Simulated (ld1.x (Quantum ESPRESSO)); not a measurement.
thulium (Tm): TM pseudisation with LDA (PZ), scalar-relativistic reference atom.

The input file (ld1.x (Quantum ESPRESSO) 7.5):

```
&input
   title='Tm', zed=69., rel=1, dft='PZ', iswitch=3,
   config='[Xe] 4f13 5d0 6s1 6p1',
   nld=4, rlderiv=4.00, eminld=-6.0, emaxld=5.0, deld=0.02
 /
 &inputp
   pseudotype=2, tm=.true., lloc=-1, rcloc=1.90,
   nlcc=.true., new_core_ps=.true.,
   file_pseudopw='Tm.UPF', file_wfcaegen='ae.wfc', file_wfcncgen='nc.wfc', file_beta='beta', file_chi='chi'
 /
4
5S  1  0   2.00   0.00  1.30  1.30  0.0
5P  2  1   6.00   0.00  1.90  1.90  0.0
5D  3  2   0.00   0.00  3.70  3.70  0.0
4F  4  3  13.00   0.00  0.90  0.90  0.0
 &test
   configts(1)='4f13 5s2 5p6 5d0 6s1 6p1'
 /
```

Command:

```bash
ld1.x < Tm.in > Tm.out
```

Resulting log (shortened: banner, matrices, multipoles, cross overlaps and the repeated all-electron block are left out):

```
Program LD1 v.7.5
     --------------------------- All-electron run ----------------------------

     Tm
     scalar relativistic calculation

     atomic number is 69.00
     dft =PZ   lsd =0 sic =0 latt =0  beta=0.20 tr2=1.0E-14
     Exchange-correlation= PZ
                           (   1   1   0   0   0   0   0)
     mesh =1269 r(mesh) = 101.07810 a.u. xmin = -7.00 dx = 0.01250
     1 Ry =  13.60569312 eV, c = 137.03599908

     n l     nl                  e(Ry)          e(Ha)          e(eV)
     1 0     1S 1( 2.00)     -4354.1102     -2177.0551    -59240.6867
     2 0     2S 1( 2.00)      -734.7825      -367.3913     -9997.2257
     2 1     2P 1( 6.00)      -649.0220      -324.5110     -8830.3945
     3 0     3S 1( 2.00)      -165.1851       -82.5925     -2247.4573
     3 1     3P 1( 6.00)      -139.2198       -69.6099     -1894.1814
     4 0     4S 1( 2.00)       -32.5863       -16.2931      -443.3588
     4 1     4P 1( 6.00)       -24.0502       -12.0251      -327.2200
     3 2     3D 1(10.00)      -107.1084       -53.5542     -1457.2845
     5 0     5S 1( 2.00)        -4.0537        -2.0268       -55.1529
     5 1     5P 1( 6.00)        -2.1056        -1.0528       -28.6484
     4 2     4D 1(10.00)       -12.7160        -6.3580      -173.0098
     4 3     4F 1(13.00)        -0.3585        -0.1793        -4.8780
     5 2     5D 1( 0.00)        -0.1518        -0.0759        -2.0658
     6 0     6S 1( 1.00)        -0.3638        -0.1819        -4.9497
     6 1     6P 1( 1.00)        -0.1366        -0.0683        -1.8582

     final scf error:  2.0E-15 reached in  35 iterations

     Etot =  -27117.840492 Ry,  -13558.920246 Ha, -368957.015896 eV

     Ekin =   29472.039175 Ry,   14736.019587 Ha,  400987.520717 eV
     Encl =  -66664.220656 Ry,  -33332.110328 Ha, -907012.928534 eV
     Eh   =   10627.634465 Ry,    5313.817232 Ha,  144596.333153 eV
     Exc  =    -553.293475 Ry,    -276.646738 Ha,   -7527.941233 eV

     normalization and overlap integrals

     s(1S/1S) =  1.000000  <r> =   0.0200  <r2> =    0.0005  r(max) =   0.0126
     s(2S/2S) =  1.000000  <r> =   0.0849  <r2> =    0.0085  r(max) =   0.0718
     s(2P/2P) =  1.000000  <r> =   0.0754  <r2> =    0.0069  r(max) =   0.0588
     s(3S/3S) =  1.000000  <r> =   0.2212  <r2> =    0.0559  r(max) =   0.2026
     s(3P/3P) =  1.000000  <r> =   0.2205  <r2> =    0.0563  r(max) =   0.2001
     s(4S/4S) =  1.000000  <r> =   0.4981  <r2> =    0.2802  r(max) =   0.4623
     s(4P/4P) =  1.000000  <r> =   0.5288  <r2> =    0.3183  r(max) =   0.4860
     s(3D/3D) =  1.000000  <r> =   0.1999  <r2> =    0.0469  r(max) =   0.1638
     s(5S/5S) =  1.000000  <r> =   1.2295  <r2> =    1.7054  r(max) =   1.0952
     s(5P/5P) =  1.000000  <r> =   1.4723  <r2> =    2.4769  r(max) =   1.2566
     s(4D/4D) =  1.000000  <r> =   0.5719  <r2> =    0.3801  r(max) =   0.4983
     s(4F/4F) =  1.000000  <r> =   0.8077  <r2> =    0.9128  r(max) =   0.4921
     s(5D/5D) =  1.000000  <r> =   3.1982  <r2> =   13.0853  r(max) =   2.0460
     s(6S/6S) =  1.000000  <r> =   3.8016  <r2> =   16.4885  r(max) =   3.1689
     s(6P/6P) =  1.000000  <r> =   5.4774  <r2> =   34.5146  r(max) =   4.4969

     ------------------------ End of All-electron run ------------------------

     --------------------- Generating NC pseudopotential ---------------------

      Generating local potential from pseudized AE potential:
      Matching radius rcloc =   1.9000

      Local pseudo, rcloc= 1.898 Estimated cut-off energy=     6.87 Ry

      Computing core charge for nlcc:

       r > 0.64 : true rho core
      Core charge pseudized with two Bessel functions
      Integrated core pseudo-charge :  28.94

      Wfc   5S  rcut= 1.305  Using Troullier-Martins method

      Wfc   5P  rcut= 1.898  Using Troullier-Martins method

      Wfc   5D  rcut= 3.728  Using Troullier-Martins method

      Wfc   4F  rcut= 0.897  Using Troullier-Martins method

     ------------------- End of pseudopotential generation -------------------

     Computing logarithmic derivative in   3.99348
     Computing logarithmic derivative in   3.99348
     Computing the partial wave expansion
     R is outside the sphere for l=    0 j= 0.00
     R is outside the sphere for l=    1 j= 0.00
     R is outside the sphere for l=    2 j= 0.00
     R is outside the sphere for l=    3 j= 0.00

     ---------------------- Testing the pseudopotential ----------------------

     Tm
     scalar relativistic calculation

     atomic number is 69.00   valence charge is 23.00
     dft =PZ   lsd =0 sic =0 latt =0  beta=0.20 tr2=1.0E-14
     mesh =1269 r(mesh) = 101.07810 xmin = -7.00 dx = 0.01250

     n l     nl             e AE (Ry)        e PS (Ry)    De AE-PS (Ry)
     4 3     4F   1(13.00)       -0.35853       -0.35840       -0.00012
     1 0     5S   1( 2.00)       -4.05366       -4.05371        0.00005
     2 1     5P   1( 6.00)       -2.10562       -2.10563        0.00001
     3 2     5D   1( 0.00)       -0.15183       -0.15183        0.00000
     2 0     6S   1( 1.00)       -0.36380       -0.35281       -0.01099  !
     3 1     6P   1( 1.00)       -0.13657       -0.13590       -0.00067

     eps = 7.9E-16  iter = 22

     Etot =  -27117.840492 Ry,  -13558.920246 Ha, -368957.015896 eV
     Etotps =  -546.814680 Ry,    -273.407340 Ha,   -7439.792729 eV

     Ekin =     566.649376 Ry,     283.324688 Ha,    7709.657514 eV
     Encl =    -928.943506 Ry,    -464.471753 Ha,  -12638.920266 eV
     Ehrt =     415.853141 Ry,     207.926571 Ha,    5657.970227 eV
     Ecxc =    -173.309919 Ry,     -86.654959 Ha,   -2358.001571 eV
     (Ecc =    -111.491273 Ry,     -55.745637 Ha,   -1516.916051 eV)
     Epseu=    -427.063773 Ry,    -213.531886 Ha,   -5810.498633 eV

     ---------------------- End of pseudopotential test ----------------------
```

ld1.x takes every shell without a wave as core, so the model core holds the 6p, 6s electrons as well and exchange and correlation see them twice. This cancels in the reference configuration, but the file is broken for other ones, and its errors say nothing about a proper core correction.

Generation and configuration tests took about 3.5 s on one core of a shared server CPU.

Transferability test of the new file with ld1.x, input:

```
&input
   title='Tm', zed=69., rel=1, dft='PZ', iswitch=2,
   config='[Xe] 4f13 5d0 6s1 6p1'
 /
 &test
   file_pseudo='Tm.UPF', nconf=10,
   configts(1)='4f13 5s2 5p6 5d0 6s1 6p1',
   configts(2)='4f13 5s2 5p6 5d0 6s2 6p0',
   configts(3)='4f13 5s2 5p6 5d0 6s1 6p0',
   configts(4)='4f13 5s2 5p6 5d0 6s0 6p0',
   configts(5)='4f12 5s2 5p6 5d0 6s0 6p0',
   configts(6)='4f13 5s2 5p6 5d0.5 6s1.5 6p0',
   configts(7)='4f13 5s2 5p5 5d0 6s2 6p0',
   configts(8)='4f13 5s2 5p6 5d0 6s1.5 6p0',
   configts(9)='4f13 5s2 5p6 5d0 6s1 6p1', lsdts(9)=1,
   configts(10)='4f13 5s2 5p6 5d0 6s2 6p0', lsdts(10)=1
 /
```

```bash
ld1.x < Tm.test.in > Tm.test.out
```

Pseudopotential blocks of its output, shortened (energy terms left out; the distinct warnings before each block abridged to one line each):

```
     BEWARE! Errors in PS-KS equations
     ---------------------- Testing the pseudopotential ----------------------

     n l     nl             e AE (Ry)        e PS (Ry)    De AE-PS (Ry)
     4 3     4F   1(13.00)       -0.35853       -0.35840       -0.00012
     1 0     5S   1( 2.00)       -4.05366       -4.05371        0.00005
     2 1     5P   1( 6.00)       -2.10562       -2.10563        0.00001
     3 2     5D   1( 0.00)       -0.15183       -0.15183       -0.00000
     2 0     6S   1( 1.00)       -0.36380       -0.35281       -0.01099  !
     3 1     6P   1( 1.00)       -0.13657       -0.13590       -0.00067

     eps = 3.3E-15  iter = 17

     Etot =  -27117.840492 Ry,  -13558.920246 Ha, -368957.015895 eV
     Etotps =  -546.814677 Ry,    -273.407339 Ha,   -7439.792694 eV

     ---------------------- End of pseudopotential test ----------------------

          BEWARE! Errors in PS-KS equations
     ---------------------- Testing the pseudopotential ----------------------

     n l     nl             e AE (Ry)        e PS (Ry)    De AE-PS (Ry)
     4 3     4F   1(13.00)       -0.24354       -0.25563        0.01210  !
     1 0     5S   1( 2.00)       -3.93488       -3.94665        0.01177  !
     2 1     5P   1( 6.00)       -1.98802       -1.99936        0.01134  !
     3 2     5D   1( 0.00)       -0.07011       -0.07779        0.00769  !
     2 0     6S   1( 2.00)       -0.29669       -0.29197       -0.00472
     3 1     6P   1( 0.00)       -0.08604       -0.09573        0.00970  !

     eps = 4.9E-15  iter = 20

     Etot =  -27118.058820 Ry,  -13559.029410 Ha, -368959.986401 eV
     Etotps =  -547.021428 Ry,    -273.510714 Ha,   -7442.605683 eV
     dEtot_ae =      -0.218328 Ry
     dEtot_ps =      -0.206751 Ry,   Delta E=      -0.011577 Ry

     ---------------------- End of pseudopotential test ----------------------

          ---------------------- Testing the pseudopotential ----------------------

     n l     nl             e AE (Ry)        e PS (Ry)    De AE-PS (Ry)
     4 3     4F   1(13.00)       -0.73918       -0.74600        0.00682  !
     1 0     5S   1( 2.00)       -4.43616       -4.44302        0.00686  !
     2 1     5P   1( 6.00)       -2.48777       -2.49420        0.00643  !
     3 2     5D   1( 0.00)       -0.50325       -0.51492        0.01166  !
     2 0     6S   1( 1.00)       -0.69437       -0.69882        0.00445
     3 1     6P   1( 0.00)       -0.41509       -0.44251        0.02742  !

     eps = 3.3E-15  iter = 12

     Etot =  -27117.567764 Ry,  -13558.783882 Ha, -368953.305244 eV
     Etotps =  -546.531059 Ry,    -273.265530 Ha,   -7435.933877 eV
     dEtot_ae =       0.272728 Ry
     dEtot_ps =       0.283618 Ry,   Delta E=      -0.010890 Ry

     ---------------------- End of pseudopotential test ----------------------

          ---------------------- Testing the pseudopotential ----------------------

     n l     nl             e AE (Ry)        e PS (Ry)    De AE-PS (Ry)
     4 3     4F   1(13.00)       -1.31373       -1.31344       -0.00029
     1 0     5S   1( 2.00)       -5.01873       -5.01820       -0.00053
     2 1     5P   1( 6.00)       -3.06610       -3.06572       -0.00038
     3 2     5D   1( 0.00)       -1.00100       -1.02576        0.02476  !
     2 0     6S   1( 0.00)       -1.10803       -1.15405        0.04602  !
     3 1     6P   1( 0.00)       -0.75108       -0.84474        0.09366  !

     eps = 8.1E-15  iter = 12

     Etot =  -27116.662772 Ry,  -13558.331386 Ha, -368940.992193 eV
     Etotps =  -545.607695 Ry,    -272.803847 Ha,   -7423.370861 eV
     dEtot_ae =       1.177720 Ry
     dEtot_ps =       1.206982 Ry,   Delta E=      -0.029262 Ry

     ---------------------- End of pseudopotential test ----------------------

          ---------------------- Testing the pseudopotential ----------------------

     n l     nl             e AE (Ry)        e PS (Ry)    De AE-PS (Ry)
     4 3     4F   1(12.00)       -2.65280       -2.68676        0.03396  !
     1 0     5S   1( 2.00)       -6.18572       -6.17738       -0.00835  !
     2 1     5P   1( 6.00)       -4.15370       -4.15030       -0.00340
     3 2     5D   1( 0.00)       -1.85602       -1.84058       -0.01545  !
     2 0     6S   1( 0.00)       -1.75984       -1.79529        0.03546  !
     3 1     6P   1( 0.00)       -1.30062       -1.40034        0.09973  !

     eps = 7.6E-15  iter = 17

     Etot =  -27114.695986 Ry,  -13557.347993 Ha, -368914.232704 eV
     Etotps =  -543.629846 Ry,    -271.814923 Ha,   -7396.460862 eV
     dEtot_ae =       3.144507 Ry
     dEtot_ps =       3.184831 Ry,   Delta E=      -0.040324 Ry

     ---------------------- End of pseudopotential test ----------------------

          ---------------------- Testing the pseudopotential ----------------------

     n l     nl             e AE (Ry)        e PS (Ry)    De AE-PS (Ry)
     4 3     4F   1(13.00)       -0.22233       -0.23410        0.01178  !
     1 0     5S   1( 2.00)       -3.91075       -3.92080        0.01005  !
     2 1     5P   1( 6.00)       -1.96579       -1.97525        0.00946  !
     3 2     5D   1( 0.50)       -0.06368       -0.07060        0.00692  !
     2 0     6S   1( 1.50)       -0.29329       -0.28890       -0.00439
     3 1     6P   1( 0.00)       -0.08858       -0.09692        0.00834  !

     eps = 8.8E-15  iter = 14

     Etot =  -27117.944790 Ry,  -13558.972395 Ha, -368958.434944 eV
     Etotps =  -546.913234 Ry,    -273.456617 Ha,   -7441.133621 eV
     dEtot_ae =      -0.104298 Ry
     dEtot_ps =      -0.098556 Ry,   Delta E=      -0.005742 Ry

     ---------------------- End of pseudopotential test ----------------------

          ---------------------- Testing the pseudopotential ----------------------

     n l     nl             e AE (Ry)        e PS (Ry)    De AE-PS (Ry)
     4 3     4F   1(13.00)       -1.12206       -1.13773        0.01567  !
     1 0     5S   1( 2.00)       -4.81641       -4.83863        0.02222  !
     2 1     5P   1( 5.00)       -2.83116       -2.85083        0.01966  !
     3 2     5D   1( 0.00)       -0.70156       -0.70259        0.00103
     2 0     6S   1( 2.00)       -0.80877       -0.79827       -0.01050  !
     3 1     6P   1( 0.00)       -0.48602       -0.49932        0.01330  !

     eps = 6.6E-15  iter = 14

     Etot =  -27115.663080 Ry,  -13557.831540 Ha, -368927.390691 eV
     Etotps =  -544.607215 Ry,    -272.303607 Ha,   -7409.758635 eV
     dEtot_ae =       2.177412 Ry
     dEtot_ps =       2.207463 Ry,   Delta E=      -0.030050 Ry

     ---------------------- End of pseudopotential test ----------------------

          ---------------------- Testing the pseudopotential ----------------------

     n l     nl             e AE (Ry)        e PS (Ry)    De AE-PS (Ry)
     4 3     4F   1(13.00)       -0.47976       -0.48959        0.00982  !
     1 0     5S   1( 2.00)       -4.17369       -4.18336        0.00966  !
     2 1     5P   1( 6.00)       -2.22635       -2.23553        0.00918  !
     3 2     5D   1( 0.00)       -0.27529       -0.28486        0.00958  !
     2 0     6S   1( 1.50)       -0.48915       -0.48786       -0.00128
     3 1     6P   1( 0.00)       -0.24332       -0.26032        0.01700  !

     eps = 6.4E-15  iter = 18

     Etot =  -27117.863083 Ry,  -13558.931542 Ha, -368957.323262 eV
     Etotps =  -546.827171 Ry,    -273.413586 Ha,   -7439.962681 eV
     dEtot_ae =      -0.022591 Ry
     dEtot_ps =      -0.012494 Ry,   Delta E=      -0.010097 Ry

     ---------------------- End of pseudopotential test ----------------------

          ---------------------- Testing the pseudopotential ----------------------

     n l     nl             e AE (Ry)        e PS (Ry)    De AE-PS (Ry)
     4 3     4F   1( 7.00)       -0.37162       -0.37623        0.00461
     1 0     5S   1( 1.00)       -4.05661       -4.06063        0.00402
     2 1     5P   1( 3.00)       -2.10689       -2.11051        0.00362
     3 2     5D   1( 0.00)       -0.16513       -0.16274       -0.00239
     2 0     6S   1( 1.00)       -0.38507       -0.36919       -0.01587  !
     3 1     6P   1( 1.00)       -0.15354       -0.14870       -0.00484
     4 3     4F   2( 6.00)       -0.31615       -0.31962        0.00347
     1 0     5S   2( 1.00)       -4.02309       -4.02682        0.00373
     2 1     5P   2( 3.00)       -2.07714       -2.08107        0.00392
     3 2     5D   2( 0.00)       -0.10503       -0.12299        0.01795  !
     2 0     6S   2( 0.00)       -0.30322       -0.31879        0.01557  !
     3 1     6P   2( 0.00)       -0.08391       -0.10909        0.02517  !

     eps = 6.4E-15  iter = 20

     Etot =  -27117.886437 Ry,  -13558.943218 Ha, -368957.641004 eV
     Etotps =  -546.850714 Ry,    -273.425357 Ha,   -7440.283000 eV
     dEtot_ae =      -0.045945 Ry
     dEtot_ps =      -0.036037 Ry,   Delta E=      -0.009908 Ry

     ---------------------- End of pseudopotential test ----------------------

          BEWARE! Errors in PS-KS equations
     ---------------------- Testing the pseudopotential ----------------------

     n l     nl             e AE (Ry)        e PS (Ry)    De AE-PS (Ry)
     4 3     4F   1( 7.00)       -0.26919       -0.28197        0.01278  !
     1 0     5S   1( 1.00)       -3.94897       -3.96106        0.01209  !
     2 1     5P   1( 3.00)       -1.99811       -2.01001        0.01190  !
     3 2     5D   1( 0.00)       -0.07193       -0.07923        0.00730  !
     2 0     6S   1( 1.00)       -0.29759       -0.29272       -0.00487
     3 1     6P   1( 0.00)       -0.08634       -0.09606        0.00971  !
     4 3     4F   2( 6.00)       -0.21646       -0.22783        0.01137  !
     1 0     5S   2( 1.00)       -3.92031       -3.93179        0.01148  !
     2 1     5P   2( 3.00)       -1.97768       -1.98847        0.01079  !
     3 2     5D   2( 0.00)       -0.06835       -0.07642        0.00808  !
     2 0     6S   2( 1.00)       -0.29583       -0.29125       -0.00458
     3 1     6P   2( 0.00)       -0.08575       -0.09543        0.00968  !

     eps = 9.9E-16  iter = 16

     Etot =  -27118.072008 Ry,  -13559.036004 Ha, -368960.165833 eV
     Etotps =  -547.034962 Ry,    -273.517481 Ha,   -7442.789816 eV
     dEtot_ae =      -0.231516 Ry
     dEtot_ps =      -0.220284 Ry,   Delta E=      -0.011232 Ry

     ---------------------- End of pseudopotential test ----------------------
```
